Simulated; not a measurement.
Fm4+, configuration [Rn] 5f10. Method: scalar-relativistic Kohn-Sham, SOGGA, spin-polarised, spherical densities, finite nucleus; open shells are filled with parallel spins first (spin-orbit coupling, left out, can overturn this in heavy ions); Fermi nuclear charge, rms radius 5.89 fm (estimated from 0.836 A^(1/3) + 0.57 fm); computed with a radial shooting solver on a logarithmic mesh with Libxc functionals.

Normalised radial functions P(r) = r R(r), r in bohr:

r         5d down    6p up  6p down
0.001602   0.0001   0.0069   0.0068
0.002154   0.0003   0.0109   0.0107
0.002872   0.0007   0.0168   0.0166
0.003831   0.0014   0.0259   0.0255
0.005151   0.0031   0.0398   0.0392
0.00687    0.0065   0.0593   0.0584
0.009163   0.0134   0.0859   0.0846
0.01232    0.0276   0.1203   0.1184
0.01643    0.0543   0.1565   0.1541
0.02209    0.1044   0.1852   0.1823
0.02946    0.1860   0.1845   0.1817
0.0393     0.3058   0.1301   0.1281
0.05283    0.4520   0.0033   0.0032
0.07047    0.5539  -0.1585  -0.1560
0.09398    0.5003  -0.2579  -0.2540
0.1264     0.1698  -0.1628  -0.1603
0.1685    -0.3638   0.1243   0.1224
0.2248    -0.7630   0.3533   0.3479
0.3022    -0.5671   0.1921   0.1891
0.4031     0.2573  -0.2839  -0.2798
0.5376     1.1189  -0.5224  -0.5141
0.7228     1.3502  -0.1101  -0.1078
0.964      0.9404   0.5945   0.5859
1.286      0.4187   0.9718   0.9634
1.729      0.1123   0.8168   0.8208
2.306      0.0177   0.4255   0.4361
3.075      0.0014   0.1356   0.1426
4.135      0.0000   0.0220   0.0240

5d down: eigenvalue -183.67 eV, 2 radial nodes at r = 0.139, 0.373 bohr, <r> = 0.739 bohr, 90 % of the charge inside 1.07 bohr. 6p up: eigenvalue -68.258 eV, 4 radial nodes at r = 0.0532, 0.151, 0.342, 0.757 bohr, <r> = 1.50 bohr, 90 % of the charge inside 2.14 bohr. 6p down: eigenvalue -66.714 eV, 4 radial nodes at r = 0.0532, 0.151, 0.342, 0.757 bohr, <r> = 1.51 bohr, 90 % of the charge inside 2.16 bohr.

Timing: the calculation behind this took 0.32 s of wall time on one thread (processor not recorded).
